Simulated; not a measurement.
The numbers below are computed, except where a source is named.
Lr3+, 100 electrons, occupied as [Rn] 5f14 (the NIST ground configuration).

Code: a radial shooting solver on a logarithmic mesh with Libxc functionals. Model: non-relativistic Kohn-Sham, LDA (Slater exchange, Perdew-Wang correlation), spin-polarised, spherical densities, point nucleus; relativity is left out, which matters for an element this heavy.

Energy parts (eV):
total: -912945.80
kinetic: 912722.87
electron-nucleus: -2164771.51
Hartree: 353056.55
exchange-correlation: -13953.71

Orbitals (lengths in bohr, moments of r in powers of bohr; <r^-3> diverges for s and p1/2):
| orbital | occ. | eigenvalue (eV) | <1/r> | <r^2> | <r^4> | <r^-3> |
|---|---|---|---|---|---|---|
| 1s | 2 | -126965.8 | 102.4 | 0.0002876 | 2.081e-07 | - |
| 2s | 2 | -22547.21 | 24.40 | 0.004378 | 0.00003195 | - |
| 2p | 6 | -21903.75 | 24.46 | 0.003204 | 0.00001966 | 40030 |
| 3s | 2 | -5906.665 | 9.706 | 0.02593 | 0.0009917 | - |
| 3p | 6 | -5582.658 | 9.681 | 0.02351 | 0.0008497 | 9285 |
| 3d | 10 | -4975.167 | 9.647 | 0.01759 | 0.0005290 | 1712 |
| 4s | 2 | -1589.905 | 4.495 | 0.1121 | 0.01767 | - |
| 4p | 6 | -1434.138 | 4.427 | 0.1111 | 0.01772 | 2533 |
| 4d | 10 | -1141.456 | 4.295 | 0.1072 | 0.01732 | 435.8 |
| 4f | 14 | -730.6945 | 4.098 | 0.09441 | 0.01511 | 119.4 |
| 5s | 2 | -367.3832 | 2.162 | 0.4470 | 0.2786 | - |
| 5p | 6 | -302.6484 | 2.075 | 0.4784 | 0.3248 | 665.2 |
| 5d | 10 | -186.8312 | 1.879 | 0.5670 | 0.4802 | 98.43 |
| 5f | 14 | -47.3823 | 1.429 | 1.008 | 1.939 | 16.40 |
| 6s | 2 | -69.2618 | 0.9002 | 2.281 | 7.481 | - |
| 6p | 6 | -51.1437 | 0.8008 | 2.847 | 11.98 | 98.09 |

The highest occupied level is 5f at -47.382 eV. Summed over all electrons, <r^2> = 48.88 bohr^2, which gives a Langevin (diamagnetic) susceptibility term of -38.7 x 10^-6 cm^3/mol.

Cost: the run behind this took 0.32 s of wall time on one thread (processor not recorded).
